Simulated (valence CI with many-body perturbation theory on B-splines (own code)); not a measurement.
Results of a calculation; reference values are marked as such.
# Bh⁶⁷⁺: what the settings do

Level of theory: configuration interaction combined with many-body perturbation theory (CI+MBPT): four valence electrons over a frozen Dirac-Fock core [Kr], radial functions for each j: 6 s, 6 p, 5 d, 5 f, 1 g, with the one-electron correlation potential Σ1, the two-electron term Σ2, the three-electron term Σ3, Breit, model QED; selected CI, second order for the rest, scaled by the run's own slope (own B-spline code, finite nucleus).

The last digits are not significant, and no measured levels were compared; by estimate large intervals hold to a few tenths of a per cent, small ones and those within an open d or f shell to about a per cent. The list stops below the first excitations out of the core. Only levels of the ground parity were solved; by the run's estimate the other parity begins above the list, which can be wrong where configurations are misplaced.

The reference run has the lowest level (4d3/2^4) J=0 and an ionisation energy of 4888.06 eV. Its largest variational space holds 7285 state functions.

Levels are named by their leading jj configuration (3d3/2^4 stands for four electrons in 3d with j = 3/2), which in mixed levels can hold well under half, so a name can repeat and another be missing.

Changed runs:
A. averaging of valence orbitals over low configurations on → off
B. orbitals per symmetry with explicit Σ2 and valence Breit (the others get mean screening factors) 5 → 3
C. QED terms on → off; Breit term on → off
D. start configuration 4d4 → 4s4 (bad on purpose)

Excitation energies of the reference run in cm⁻¹, and shifts in cm⁻¹:

```
                 Level  Reference      A       B       C
   (4d3/2^3 4d5/2) J=1     966907    +28     -18  +13213
   (4d3/2^3 4d5/2) J=4    1033570   +6.9     +18  +18046
   (4d3/2^3 4d5/2) J=2    1054870    -12    +5.5  +15249
   (4d3/2^3 4d5/2) J=3    1069490    -12     +22  +15651
Ionisation energy (eV)    4888.06  +0.01  +0.023   +5.18
```

Run D: It gave no result: a shell was given more electrons than it holds. The program said: "a valence shell holds more than 4l+2 electrons".

Cost: 4 of the runs behind this needed 31 to 39 s of wall time each, on one thread of Arm Neoverse V1. The hosts were shared, so the times are rough.
